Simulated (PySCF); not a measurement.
# $^{29}$Si chemical shifts

- GFN2-xTB structure
- NMR shieldings at PBE0/pcSseg-1/GIAO
- run in PySCF
- a single conformation, rapidly exchanging positions averaged, isolated molecule, non-relativistic

Shieldings were converted by a linear fit to measured shifts: $^{29}$Si: δ = 279.94 − 0.822σ (rms 8.9 ppm, 72 shifts, 25.8 ppm with the 6 outliers that the fit left out vs TMS, solution or neat liquid). Occasional misses reach two or three times the rms, and more in compound classes unlike the fitted ones.

Give the $^{29}$Si shifts of `CC1=C[C@@H](F)CC[C@@H](F)[SiH2]1`, `[SiH3]OCc1cscc1O[SiH3]`, `N[SiH](N)N([SiH3])[SiH2]OC=O`, `C=CN([SiH3])[SiH3]`, `C=NC(=C)[Si@H](N)F`, `N#C[SiH2]CCN[SiH2]S`.

Answers


| compound | environment | δ (ppm) |
| --- | --- | --- |
| CC1=C[C@@H](F)CC[C@@H](F)[SiH2]1 | silicon bonded to 2 C, 2 H, in a 7-membered ring | -46.8 |
| [SiH3:1][O:2][CH2:3][c:4]1[cH:5][s:6][cH:7][c:8]1[O:9][SiH3:10] | Si1: silicon bonded to O, 3 H | -36.1 |
| [SiH3:1][O:2][CH2:3][c:4]1[cH:5][s:6][cH:7][c:8]1[O:9][SiH3:10] | Si10: silicon bonded to O, 3 H | -39.7 |
| [NH2:1][SiH:2]([NH2:3])[N:4]([SiH3:5])[SiH2:6][O:7][CH:8]=[O:9] | Si2: silicon bonded to 3 N, H | -32.5 |
| [NH2:1][SiH:2]([NH2:3])[N:4]([SiH3:5])[SiH2:6][O:7][CH:8]=[O:9] | Si6: silicon bonded to N, O, 2 H | -33.1 |
| [NH2:1][SiH:2]([NH2:3])[N:4]([SiH3:5])[SiH2:6][O:7][CH:8]=[O:9] | Si5: silicon bonded to N, 3 H | -59.6 |
| C=CN([SiH3])[SiH3] | silicon bonded to N, 3 H (×2) | -48.4 |
| C=NC(=C)[Si@H](N)F | silicon bonded to C, F, N, H | -22.0 |
| [N:1]#[C:2][SiH2:3][CH2:4][CH2:5][NH:6][SiH2:7][SH:8] | Si7: silicon bonded to N, S, 2 H | -29.9 |
| [N:1]#[C:2][SiH2:3][CH2:4][CH2:5][NH:6][SiH2:7][SH:8] | Si3: silicon bonded to 2 C, 2 H | -63.0 |

Run times: 6 timed runs behind this (PBE0/pcSseg-1 NMR shielding; inputs of 14 to 22 atoms) needed 16 s to 1.8 min of wall time each (median 44 s), on one thread of various Arm Neoverse processors. The hosts were shared with other jobs, which can slow a run.
